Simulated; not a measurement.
The numbers below are computed, except where a source is named.
Initial-state core-level shifts of the bohrium ion Bh+ when its valence configuration changes from [Rn] 5f14 6d4 7s2. Level of theory: Dirac Kohn-Sham, PBEsol, spin-unpolarised, spherical densities, finite nucleus; open shells fill j = l - 1/2 first; Fermi nuclear charge, rms radius 5.97 fm (estimated from 0.836 A^(1/3) + 0.57 fm) (a radial shooting solver on a logarithmic mesh with Libxc functionals). Shifts are changes of the shell-averaged eigenvalues in eV (positive: less bound); the change of the density at the nucleus, which sets a Mossbauer isomer shift, is in e/bohr^3, on a base of 2.241e+07.

valence                    2p       3s       3d       4d  density at nucleus
5f14 6d4 7s1 7p1       -1.137   -1.143   -1.142   -1.147                -805
5f14 6d3 7s2 7p1       -3.283   -3.253   -3.262   -3.243                +323
5f13 6d4 7s2 7p1      -10.593  -11.251  -11.244  -11.052                +937
5f14 6d4 7s1.5 7p0.5   -0.573   -0.576   -0.576   -0.578                -398
5f14 6d5 7s1           +1.505   +1.503   +1.511   +1.498               -1008
5f14 6d4.5 7s1 7p0.5   +0.200   +0.195   +0.200   +0.190                -911
5f13.5 6d4.5 7s2       -3.827   -4.149   -4.142   -4.059                +316
5f13.5 6d4.5 7s1 7p1   -4.954   -5.283   -5.275   -5.197                -516
5f13 6d4.5 7s1.5 7p1   -9.689  -10.351  -10.339  -10.158                +346

Run times: 10 timed runs behind this took 0.28 to 0.29 s of wall time each (median 0.29 s), on one thread of Arm Neoverse N1. The hosts were shared with other jobs, which can slow a run.
